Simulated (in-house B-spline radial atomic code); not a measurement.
Hs²⁺. Computed with a B-spline radial atomic code. Model: all-electron spherical atom, spin shells full or empty, radial basis limit, no spin-orbit coupling, Breit or QED, empty-state partial waves extrapolated as (l+1/2)^-4, RPA, G0W0 and static COHSEX of the highest shell as one setting changes (uncorrelated shells keep exact exchange).

In a row where one electron alone is correlated, RPA and GW hold only self-correlation.

Without the two-electron picture change, core correlation of heavy ions comes too large.

Given: element Hs; charge 2; filled core Rn; hamiltonian one-electron scalar X2C; mean-field start Hartree-Fock; highest l of empty states 9; nuclear rms radius 5.9666 fm; highest mean-field shell 7s up.

Shell: 5f 7 7, 6d 5 0, 7s 1 0 (electrons up and down).

```tsv
lowest nl shells left uncorrelated	RPA correlation energy (hartree)	G0W0 level (eV)	G0W0 minus most complete (meV)	COHSEX level (eV)	linearised minus solved G0W0 (meV)
0	-9.7335	-29.677	0	-30.988	-0.1
1	-9.3313	-29.677	0.1	-30.988	-0.1
2	-9.0835	-29.677	-0.3	-30.989	-0.1
3	-8.3931	-29.677	0.4	-30.987	-0.1
4	-8.1851	-29.678	-1.4	-30.992	-0.1
5	-7.533	-29.678	-0.7	-30.991	-0.1
6	-6.4266	-29.673	3.7	-30.984	-0.1
7	-6.2394	-29.68	-2.6	-30.998	-0.1
8	-5.6682	-29.679	-1.8	-31.001	-0.1
9	-4.6578	-29.668	9.4	-30.984	-0.1
10	-3.2017	-29.629	47.7	-30.928	-0.1
11	-3.0572	-29.642	34.6	-30.958	-0.1
12	?	?	?	?	?
13	-1.7585	-29.619	57.7	-30.917	-0.1
14	-1.5881	-29.671	6	-31.004	-0.1
15	-1.0458	-29.604	72.9	-30.906	-0.1
16	?	?	?	?	?
17	-0.0071904	-28.694	983	-29.089	0
```

Q: What follows for lowest nl shells left uncorrelated = 16?

A: RPA correlation energy -0.14054 hartree; G0W0 level -29.231 eV; G0W0 minus most complete 446.4 meV; COHSEX level -30.292 eV; linearised minus solved G0W0 0 meV.

Q: What follows for lowest nl shells left uncorrelated = 12?

A: RPA correlation energy -2.5904 hartree; G0W0 level -29.645 eV; G0W0 minus most complete 31.8 meV; COHSEX level -30.973 eV; linearised minus solved G0W0 -0.1 meV.

Time and hardware: 18 timed runs behind this needed 1.1 to 11 s of wall time each (median 5.5 s), on one thread of Arm Neoverse V2. The hosts were shared with other jobs, which can slow a run.
